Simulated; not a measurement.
Spin states of GeF4, started from a rough parent molecule geometry. Each multiplicity (1, 3) was relaxed separately from this start (or a copy with other small noise):

```xyz
5

F      1.2835    -1.0708    -0.0853
Ge    -0.0131    -0.0291     0.0356
F      0.5923     1.5668    -0.0253
F     -1.0112    -0.1938    -1.3178
F     -0.8514    -0.2731     1.3928
```

Charge 0. Energies are electronic, without zero-point terms. Runs at multiplicity 5 are not shown (unconverged, doubtful or too high), so this orders the listed states alone. The multiplicity alone is fixed; the spatial state is the one that the search reached.

**Question.** What spin state does PBE/def2-TZVP (unrestricted) prefer here?

**Answer.** Singlet < triplet. The singlet lies lowest; the triplet follows 111.5 kcal/mol above it.

```json
[
 {"state": "singlet", "ΔE (kcal/mol)": "0.0", "<S²>": "0.00", "point group": "Td", "bonding": "same bonds, tetrahedral", "Hessian": "minimum"},
 {"state": "triplet", "ΔE (kcal/mol)": "111.5", "<S²>": "2.00", "point group": "C1", "bonding": "same bonds, four-coordinate with largest angles of 148° and 106°", "Hessian": "minimum"}
]
```

- singlet: distances Ge2–F1 1.717 Å, Ge2–F3 1.717 Å, Ge2–F4 1.717 Å, Ge2–F5 1.717 Å; angles at Ge2 109, 109, 109, 109, 109, 109°.
- triplet: distances Ge2–F1 2.074 Å, Ge2–F3 1.746 Å, Ge2–F4 1.880 Å, Ge2–F5 1.769 Å; angles at Ge2 61, 94, 99, 102, 106, 148°.
